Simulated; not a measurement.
WCp(NO)2(OMe) (C6H8N2O3W). Total charge 0; triplet. Geometry PBE-D4/def2-SVP.

| atom | x (Å) | y (Å) | z (Å) |
| --- | --- | --- | --- |
| W1 | 0.068 | 0.154 | 0.442 |
| C2 | -1.356 | -1.011 | -1.074 |
| C3 | -1.667 | -1.469 | 0.257 |
| C4 | -0.534 | -2.186 | 0.740 |
| C5 | 0.479 | -2.190 | -0.278 |
| C6 | -0.034 | -1.462 | -1.392 |
| H7 | -2.024 | -0.439 | -1.730 |
| H8 | -2.612 | -1.305 | 0.790 |
| H9 | -0.444 | -2.645 | 1.732 |
| H10 | 1.469 | -2.656 | -0.205 |
| H11 | 0.508 | -1.246 | -2.321 |
| N12 | 0.817 | 0.036 | 2.246 |
| O13 | 0.912 | 0.381 | 3.395 |
| N14 | -1.096 | 1.485 | 0.815 |
| O15 | -2.000 | 2.244 | 1.021 |
| O16 | 1.358 | 1.137 | -0.616 |
| C17 | 1.499 | 2.510 | -0.893 |
| H18 | 1.426 | 2.687 | -1.990 |
| H19 | 2.505 | 2.853 | -0.561 |
| H20 | 0.726 | 3.122 | -0.376 |

In the def2 sets W takes a core potential; there is no spin–orbit coupling. Single mean-field runs in def2-TZVP are fitted with def2-universal-jkfit. At PBE0-D4/def2-TZVP a singlet of charge 0 lies 0.60 eV below the triplet, each at its own geometry.

(1) Estimate the α-spin orbital energies around the gap (eV) with PBE-D4/def2-TZVP, revPBE-D4/def2-TZVP, r2SCAN-D4/def2-TZVP, PBE0-D4/def2-TZVP, ωB97M-V/def2-TZVP.

Answers

(1) 
```json
{"orbital": "HOMO−5", "PBE-D4/def2-TZVP": "-7.31", "revPBE-D4/def2-TZVP": "-7.23", "r2SCAN-D4/def2-TZVP": "-7.59", "PBE0-D4/def2-TZVP": "-8.63", "ωB97M-V/def2-TZVP": "-10.90"}
{"orbital": "HOMO−4", "PBE-D4/def2-TZVP": "-6.75", "revPBE-D4/def2-TZVP": "-6.67", "r2SCAN-D4/def2-TZVP": "-7.02", "PBE0-D4/def2-TZVP": "-8.06", "ωB97M-V/def2-TZVP": "-10.28"}
{"orbital": "HOMO−3", "PBE-D4/def2-TZVP": "-5.77", "revPBE-D4/def2-TZVP": "-5.69", "r2SCAN-D4/def2-TZVP": "-6.06", "PBE0-D4/def2-TZVP": "-7.16", "ωB97M-V/def2-TZVP": "-9.42"}
{"orbital": "HOMO−2", "PBE-D4/def2-TZVP": "-5.14", "revPBE-D4/def2-TZVP": "-5.06", "r2SCAN-D4/def2-TZVP": "-5.43", "PBE0-D4/def2-TZVP": "-6.44", "ωB97M-V/def2-TZVP": "-8.57"}
{"orbital": "HOMO−1", "PBE-D4/def2-TZVP": "-4.90", "revPBE-D4/def2-TZVP": "-4.82", "r2SCAN-D4/def2-TZVP": "-5.15", "PBE0-D4/def2-TZVP": "-6.07", "ωB97M-V/def2-TZVP": "-8.13"}
{"orbital": "HOMO", "PBE-D4/def2-TZVP": "-4.14", "revPBE-D4/def2-TZVP": "-4.07", "r2SCAN-D4/def2-TZVP": "-4.48", "PBE0-D4/def2-TZVP": "-5.51", "ωB97M-V/def2-TZVP": "-7.57"}
{"orbital": "LUMO", "PBE-D4/def2-TZVP": "-1.92", "revPBE-D4/def2-TZVP": "-1.84", "r2SCAN-D4/def2-TZVP": "-1.92", "PBE0-D4/def2-TZVP": "-1.22", "ωB97M-V/def2-TZVP": "0.82"}
{"orbital": "LUMO+1", "PBE-D4/def2-TZVP": "-1.81", "revPBE-D4/def2-TZVP": "-1.71", "r2SCAN-D4/def2-TZVP": "-1.73", "PBE0-D4/def2-TZVP": "-1.06", "ωB97M-V/def2-TZVP": "0.92"}
{"orbital": "LUMO+2", "PBE-D4/def2-TZVP": "-1.33", "revPBE-D4/def2-TZVP": "-1.23", "r2SCAN-D4/def2-TZVP": "-1.24", "PBE0-D4/def2-TZVP": "-0.60", "ωB97M-V/def2-TZVP": "1.30"}
{"orbital": "LUMO+3", "PBE-D4/def2-TZVP": "-0.59", "revPBE-D4/def2-TZVP": "-0.49", "r2SCAN-D4/def2-TZVP": "-0.38", "PBE0-D4/def2-TZVP": "0.29", "ωB97M-V/def2-TZVP": "1.66"}
{"orbital": "LUMO+4", "PBE-D4/def2-TZVP": "-0.47", "revPBE-D4/def2-TZVP": "-0.37", "r2SCAN-D4/def2-TZVP": "-0.33", "PBE0-D4/def2-TZVP": "0.37", "ωB97M-V/def2-TZVP": "2.35"}
{"orbital": "LUMO+5", "PBE-D4/def2-TZVP": "-0.11", "revPBE-D4/def2-TZVP": "-0.04", "r2SCAN-D4/def2-TZVP": "0.32", "PBE0-D4/def2-TZVP": "0.65", "ωB97M-V/def2-TZVP": "2.38"}
{"orbital": "β HOMO", "PBE-D4/def2-TZVP": "-4.96", "revPBE-D4/def2-TZVP": "-4.88", "r2SCAN-D4/def2-TZVP": "-5.14", "PBE0-D4/def2-TZVP": "-6.07", "ωB97M-V/def2-TZVP": "-8.15"}
{"orbital": "β LUMO", "PBE-D4/def2-TZVP": "-4.03", "revPBE-D4/def2-TZVP": "-3.92", "r2SCAN-D4/def2-TZVP": "-3.85", "PBE0-D4/def2-TZVP": "-3.07", "ωB97M-V/def2-TZVP": "-0.99"}
```

Wall time of the runs with 20 atoms in the input: PBE0-D4/def2-TZVP single point, 3.6 s; PBE-D4/def2-TZVP single point, 4.5 s; revPBE-D4/def2-TZVP single point, 5.5 s; r2SCAN-D4/def2-TZVP single point, 6.5 s; wB97M-V/def2-TZVP single point, 9 s. They ran on one NVIDIA H100 GPU, with 2 threads of AMD EPYC 7R13. Launch command: `dft run in.yaml --threads 2 --pin off --events-out ev --progress --plain --max-ram 31744MiB --backend cuda --devices 0, --max-vram 18GiB`. Each time covers all that its run computed. The hosts and some GPUs were shared, and the program was a development build.
